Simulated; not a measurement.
Input (PBE/def2-TZVPD):

Input:
```yaml
crystal:
  periodic: [false, false, false]
  atoms:
    - {symbol: Ga, position_ang: [-0.00000000, -0.00000000, -0.05077840]}
    - {symbol: H, position_ang: [0.00000000, 0.00000000, 1.57413054]}
basis:
  gaussian:
    orbitals: def2-TZVPD
hamiltonian:
  xc: {name: PBE}
total_charge: -1
magnetization: {spin_polarized: true, initial_magnetization: 1}
```

Output:

```
WARN dft: RAYON_NUM_THREADS=1 ignored (pool sized by the plan → 1); use --threads N
Functional definition: PBE
integrals: 0.01 GiB planned
427 factors; their error is unknown
mean field: 0.14 GiB planned
mean field evaluation 1: about -52383.3741 eV, gradient 3.1e1 eV
mean field evaluation 2: about -52381.1016 eV, gradient 5.1e1 eV
mean field evaluation 4: about -52385.0966 eV, gradient 2.7e-1 eV
mean field evaluation 8: about -52385.0783 eV, gradient 8.1e-3 eV
mean field evaluation 16: about -52382.0336 eV, gradient 5.3e0 eV
mean field evaluation 32: about -52383.9990 eV, gradient 8.6e-1 eV
mean field -52385.07833064 eV, -1925.1161207695 hartree, gradient 2.1e-5 eV, S^2 0.753599; 6 other end points of the search recorded, 0 dependent functions left out
reference -52385.07836269 eV, -1925.1161219474 hartree; 17, 16 occupied and 46, 47 virtual orbitals, 427 factors
Total energy: -52385.07836269 eV, -1925.1161219474 hartree
```
